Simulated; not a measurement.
Exchange energies: the exact (Fock) value of the Kohn-Sham orbitals and density-functional approximations, as 100 (|E| - |E exact|)/|E exact|, negative where the magnitude is too small. Species: Er64+ [He] 2s2; Ba [Xe] 6s2; Tb63+ [He]; Gd28+ [Kr]. Method: non-relativistic Kohn-Sham, PBE, spin-polarised, spherical densities, point nucleus; computed with a radial shooting solver on a logarithmic mesh with Libxc functionals. Every spin shell is full or empty, so the densities are truly spherical. Functionals are evaluated on that one density, not self-consistently.

functional	Er64+	Ba	Tb63+	Gd28+
exact (hartree)	-55.1059	-189.055	-40.3903	-201.279
LDA	-12.36	-4.65	-14.22	-4.93
B88	-0.08	+0.02	-0.85	+0.03
PBE	-0.88	-0.42	-2.07	-0.44
PBEsol	-5.08	-2.18	-6.32	-2.29
PW91	-0.56	0.00	-1.77	-0.03
WC	-2.86	-0.82	-4.02	-0.88
AM05	-9.79	-4.35	-11.01	-4.54
SOGGA	-5.22	-2.19	-6.54	-2.30
EV93	+4.32	-0.37	+3.72	-0.24
APBE	+0.65	+0.29	-0.54	+0.29
revTPSS	+0.35	-0.94	+0.01	-0.95
SCAN	-0.47	+0.13	+0.01	+0.15
MS2	+0.54	-0.62	+0.02	-0.60
Tao-Mo	+0.73	-0.83	+0.02	-0.83
TASK	-3.53	-2.22	+0.01	-2.20

Timing: 4 timed runs behind this took 0.07 to 0.28 s of wall time each, on one thread (processor not recorded).
